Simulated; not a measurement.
The numbers below are computed, except where a source is named.
All-electron atom: Am44+ in [Kr] 4d10 4f5 (the NIST ground configuration).

Code: a radial shooting solver on a logarithmic mesh with Libxc functionals. Model: scalar-relativistic Kohn-Sham, r2SCAN, spin-polarised, spherical densities, finite nucleus; open shells are filled with parallel spins first (spin-orbit coupling, left out, can overturn this in heavy ions); meta-GGA in the generalised Kohn-Sham scheme; Fermi nuclear charge, rms radius 5.9048 fm.

Energy parts (eV):
total: -794004.10
kinetic: 951272.99
electron-nucleus: -1923753.06
Hartree: 190007.19
exchange-correlation: -11531.21

Orbitals (lengths in bohr, moments of r in powers of bohr; r(max) is where P^2 peaks):
orbital  occ.  eigenvalue (eV)    r(max)
1s down     1        -127421.8  0.007661
1s up       1        -127421.8  0.007661
2s up       1        -25679.78   0.04594
2s down     1        -25679.60   0.04594
2p up       3        -21433.00   0.03961
2p down     3        -21432.75   0.03961
3s up       1        -7940.240    0.1300
3s down     1        -7928.671    0.1299
3p up       3        -6762.606    0.1335
3p down     3        -6750.227    0.1333
3d up       5        -5794.923    0.1093
3d down     5        -5785.393    0.1092
4s up       1        -3293.301    0.2831
4s down     1        -3277.938    0.2833
4p up       3        -2883.764    0.3009
4p down     3        -2869.808    0.3012
4d up       5        -2503.008    0.2991
4d down     5        -2488.655    0.2995
4f up       5        -2138.848    0.2499
4f down     0        -2121.104    0.2504

The highest occupied level is 4f up at -2138.8 eV. For comparison, the ionisation energy in NIST's Atomic Spectra Database is 2160 eV (theoretical). In exact Kohn-Sham theory the highest level is minus the ionisation energy; the functional's error, spin-orbit coupling or QED terms that a run lacks, the filling of open shells and the uncertainty of a tabulated value can all part the two. The density falls to 0.001 e/bohr^3 at r = 0.92 bohr. Summed over all electrons, <r^2> = 2.877 bohr^2, which gives a Langevin (diamagnetic) susceptibility term of -2.28 x 10^-6 cm^3/mol. The electron density at the nucleus is 8.736e+06 e/bohr^3 (large components only).

The calculation behind this took 0.18 s (wall time) on one thread (processor not recorded).
